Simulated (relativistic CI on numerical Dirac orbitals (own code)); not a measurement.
**Line list: Forbidden lines, Th27+**

Method of calculation: Dirac-Coulomb-Breit CI, KLI orbitals optimised for each configuration, a model potential for QED, unscaled Slater integrals (own radial code, finite nucleus).

CI space (outside the closed core [Kr] 4d10): 4f¹⁴5s²5p, 4f¹⁴5s5p², 4f¹⁴5s²5d, 4f¹⁴5s5p5d, 4f¹⁴5s²5f, 4f¹³5s²5p², 4f¹⁴5s5p5f, 4f¹⁴5s²5g, 4f¹⁴5p²5d, 4f¹⁴5s5d², 4f¹⁴5s²6s, 4f¹⁴5s5p5g, 4f¹⁴5s²6p, 4f¹³5s²5p5d, 4f¹⁴5p²6s, 4f¹⁴5s5p6s, 4f¹⁴5s5d6s, 4f¹⁴5s²6d, 4f¹⁴5s5p6p, 4f¹⁴5p²5g, 4f¹⁴5p5d5f, 4f¹⁴5p³, 4f¹³5p⁴, 4f¹⁴5p5d², 4f¹⁴5d³, 4f¹⁴5d²5f, 4f¹³5p²5d², 4f¹⁴5p5f², 4f¹⁴5d5f², 4f¹⁴5f³, 4f¹³5p²5f², 4f¹⁴5p²5f, 4f¹³5p³5f, 4f¹⁴5s5d5f. Double excitations out of closed p, d and f shells are left out; levels of such configurations are missing from the list, as are those of other unlisted configurations, and high levels can miss mixing partners. These lack a partner that the ground configuration has and come out too high: 4f¹³5s²5p5d, 4f¹⁴5s²5g, 4f¹⁴5s²6s, 4f¹⁴5s²6p, 4f¹⁴5s²6d.

```tsv
λ vac (Å)	Lower	Upper	Type	A (s⁻¹)	gf	Branching (%)
51.445	4f¹⁴5s²5p ²P°1/2 [1]	4f¹³5s²5p² ⁴G°5/2 [34]	E2	6.35e+06	1.51e-05	2.8
51.991	4f¹⁴5p³ ²P°3/2 [14]	4f¹³5p⁴ ²D°3/2 [265]	E2	8.59e+06	1.39e-05	n/a
53.126	4f¹⁴5s5p5d ⁴F°9/2 [47]	4f¹⁴5s5p5g ⁴H°13/2 [384]	E2	6.24e+08	3.69e-03	2.2
65.888	4f¹⁴5p³ ²D°5/2 [40]	4f¹³5p⁴ ²G°9/2 [284]	E2	1.87e+06	1.22e-05	n/a
68.091	4f¹⁴5s²5p ²P°1/2 [1]	4f¹³5s²5p² ²F°5/2 [12]	E2	2.10e+06	8.77e-06	23.1
193.71	4f¹³5s²5p² ⁴F°9/2 [21]	4f¹³5s²5p² ²G°9/2 [56]	E2	5.74e+04	3.23e-06	2.4
193.71	4f¹³5s²5p² ⁴F°9/2 [21]	4f¹³5s²5p² ²G°9/2 [56]	M1	6.24e+05	3.51e-05	26.0
194.21	4f¹³5s²5p² ⁴F°9/2 [21]	4f¹³5s²5p² ⁴G°11/2 [55]	E2	1.04e+05	7.07e-06	4.3
194.21	4f¹³5s²5p² ⁴F°9/2 [21]	4f¹³5s²5p² ⁴G°11/2 [55]	M1	7.59e+05	5.15e-05	31.7
197.03	4f¹³5s²5p² ⁴G°7/2 [33]	4f¹³5s²5p² ²G°9/2 [68]	E2	6.72e+04	3.91e-06	2.8
197.03	4f¹³5s²5p² ⁴G°7/2 [33]	4f¹³5s²5p² ²G°9/2 [68]	M1	1.00e+06	5.84e-05	41.4
197.58	4f¹³5s²5p² ²F°7/2 [10]	4f¹³5s²5p² ²G°9/2 [29]	M1	9.51e+04	5.56e-06	42.1
197.58	4f¹³5s²5p² ²F°7/2 [10]	4f¹³5s²5p² ²G°9/2 [29]	E2	1.31e+05	7.64e-06	57.8
200.71	4f¹³5s²5p² ²G°7/2 [23]	4f¹³5s²5p² ²G°9/2 [56]	M1	7.21e+05	4.35e-05	30.1
202.91	4f¹³5s²5p² ²H°9/2 [36]	4f¹³5s²5p² ²G°9/2 [68]	E2	1.27e+05	7.81e-06	5.2
202.91	4f¹³5s²5p² ²H°9/2 [36]	4f¹³5s²5p² ²G°9/2 [68]	M1	8.43e+05	5.20e-05	34.8
203.60	4f¹³5s²5p² ²H°11/2 [25]	4f¹³5s²5p² ²G°9/2 [56]	E2	1.19e+05	7.42e-06	5.0
203.60	4f¹³5s²5p² ²H°11/2 [25]	4f¹³5s²5p² ²G°9/2 [56]	M1	2.56e+05	1.59e-05	10.7
204.14	4f¹³5s²5p² ²H°11/2 [25]	4f¹³5s²5p² ⁴G°11/2 [55]	E2	1.11e+05	8.34e-06	4.6
204.14	4f¹³5s²5p² ²H°11/2 [25]	4f¹³5s²5p² ⁴G°11/2 [55]	M1	8.05e+05	6.03e-05	33.6
205.46	4f¹³5s²5p² ²F°7/2 [10]	4f¹³5s²5p² ²H°11/2 [25]	E2	1.24e+05	9.44e-06	99.9
205.50	4f¹⁴5s²5p ²P°1/2 [1]	4f¹⁴5s²5p ²P°3/2 [2]	E2	1.63e+05	4.12e-06	14.2
205.50	4f¹⁴5s²5p ²P°1/2 [1]	4f¹⁴5s²5p ²P°3/2 [2]	M1	9.80e+05	2.48e-05	85.8
206.08	4f¹³5s²5p² ²D°5/2 [26]	4f¹³5s²5p² ²G°9/2 [56]	E2	8.10e+04	5.16e-06	3.4
206.53	4f¹³5s²5p² ²F°5/2 [12]	4f¹³5s²5p² ²H°9/2 [36]	E2	1.19e+05	7.62e-06	93.9
209.80	4f¹³5s²5p² ²G°7/2 [38]	4f¹³5s²5p² ²G°9/2 [68]	E2	6.89e+04	4.55e-06	2.8
209.80	4f¹³5s²5p² ²G°7/2 [38]	4f¹³5s²5p² ²G°9/2 [68]	M1	2.34e+05	1.54e-05	9.7
210.05	4f¹³5s²5p² ²F°7/2 [28]	4f¹³5s²5p² ²G°9/2 [56]	M1	2.47e+05	1.63e-05	10.3
211.97	4f¹³5s²5p² ²G°9/2 [29]	4f¹³5s²5p² ²G°9/2 [56]	M1	1.79e+05	1.20e-05	7.5
212.56	4f¹³5s²5p² ²G°9/2 [29]	4f¹³5s²5p² ⁴G°11/2 [55]	M1	4.91e+05	3.99e-05	20.5
216.61	4f¹³5s²5p² ²F°7/2 [10]	4f¹³5s²5p² ⁴F°9/2 [21]	M1	1.12e+06	7.91e-05	99.5
225.62	4f¹³5s²5p5d ⁴G11/2 [93]	4f¹³5s²5p5d ⁴I15/2 [167]	E2	7.78e+04	9.50e-06	7.3
227.07	4f¹⁴5s5p5d ⁴P°5/2 [20]	4f¹⁴5s5p5d ⁴F°9/2 [47]	E2	4.06e+04	3.14e-06	4.2
229.90	4f¹³5s²5p5d ⁴I13/2 [96]	4f¹³5s²5p5d ⁴I15/2 [167]	E2	2.84e+04	3.60e-06	2.7
229.90	4f¹³5s²5p5d ⁴I13/2 [96]	4f¹³5s²5p5d ⁴I15/2 [167]	M1	9.56e+05	1.21e-04	89.4
237.29	4f¹³5s²5p² ²G°7/2 [23]	4f¹⁴5s5p5d ⁴F°9/2 [47]	M1	1.00e+05	8.46e-06	10.4
244.83	4f¹⁴5s5p5d ⁴F°7/2 [27]	4f¹⁴5s5p5d ⁴F°9/2 [47]	E2	2.74e+04	2.46e-06	2.8
244.83	4f¹⁴5s5p5d ⁴F°7/2 [27]	4f¹⁴5s5p5d ⁴F°9/2 [47]	M1	6.97e+05	6.26e-05	72.3
250.46	4f¹³5s²5p² ²F°7/2 [28]	4f¹⁴5s5p5d ⁴F°9/2 [47]	M1	5.85e+04	5.50e-06	6.1
1264.9	4f¹³5s²5p² ²H°11/2 [25]	4f¹³5s²5p² ²H°9/2 [36]	M1	7.01e+03	1.68e-05	5.5
```

Terms are leading LS components. Brackets give the number of a level in order of energy, since labels repeat. The list gives strong lines, with weight on those to low levels, among the lowest 400 of 4498 levels, so that lines to higher ones, which can be the strongest, are missing. Levels whose partners in the same complex of configurations lie outside the list can be far off, and so can their lines. Rates are taken at the computed energies, electric ones in the length gauge.

At this charge energies of transitions that change n are usually good to better than 1 %, and those within a shell (Δn = 0) to a few per cent.

LS names give the leading component of a level, which can be under half, so a name can repeat, a term be missing and a line seem to break the LS rules.

Timing: the run behind this took 6.7 s of wall time on one thread of Arm Neoverse V2. The host was shared, so the time is rough.
